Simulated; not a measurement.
Reaction (ligand exchange at a Ge–C bond): `C=[C](Cl)[GeH3]` + `[NH2][GeH2][F]` → `[F][GeH2][NH][GeH3]` + `C=CCl`

Calculated with an electronic-structure code (gas phase, PBE0-D4/def2-TZVP geometries, no zero-point term in ΔE). CCSD(T)/CBS is the MP2 limit (def2-TZVPP, def2-QZVPP) plus CCSD(T) − MP2 in def2-TZVPP, frozen cores. This one scheme is used for every species. Functionals use def2-TZVPP. B3LYP here is the variant with VWN-RPA as its local correlation; programs differ in this. For Ge outer-core shells are correlated without core-valence functions, which leaves a few kJ/mol of doubt a bond. Scalar relativity is left out up to krypton. One conformer a species, not always the lowest.

```tsv
level	ΔE (kcal/mol)	difference from CCSD(T)/CBS
PBE-D4	-2.9	1.2
revPBE-D4	-2.9	1.2
B3LYP-D4	-4.3	-0.2
BHLYP-D4	-5.3	-1.2
CAM-B3LYP-D4	-4.8	-0.7
r2SCAN0	-4.2	-0.1
CCSD(T)/def2-SVP	-6.0	-1.9
HF/def2-TZVPP	-7.2	-3.1
MP2/def2-TZVPP	-4.2	-0.1
CCSD(T)/def2-TZVPP	-4.6	-0.5
CCSD(T)/CBS	-4.1	0
```

Largest T1 diagnostic among the species: 0.012.

From PBE to PBE0 (25 % exact exchange), in def2-TZVPP and without D4, ΔE moves by −0.7 kcal/mol. In def2-TZVPP, CCSD(T) changes the Hartree–Fock value by +2.5 kcal/mol (the triples alone add +0.4 kcal/mol) and MP2 changes it by +3.0 kcal/mol. Leaving LDA and LC-ωPBE aside and taking each functional with its dispersion term where it has one, the values spread over 2.5 kcal/mol, from BHLYP-D4 to PBE-D4.

CCSD(T)/CBS has its own doubt, a few kJ/mol and more with outer-core shells, so smaller differences from it don't rank the levels.

Wall times of runs on species here (6 to 10 atoms): revPBE-D4/def2-TZVPP single point (4 runs), 0.45 to 2.8 s each on 2 to 4 threads; PBE0-D4/def2-TZVP vibrational analysis (4 runs), 15 to 95 s each on 2 to 4 threads, plus one NVIDIA H100 GPU for one of the runs. They ran on various AMD EPYC and Intel Xeon processors. The hosts and some GPUs were shared with other jobs. The program was a development build.
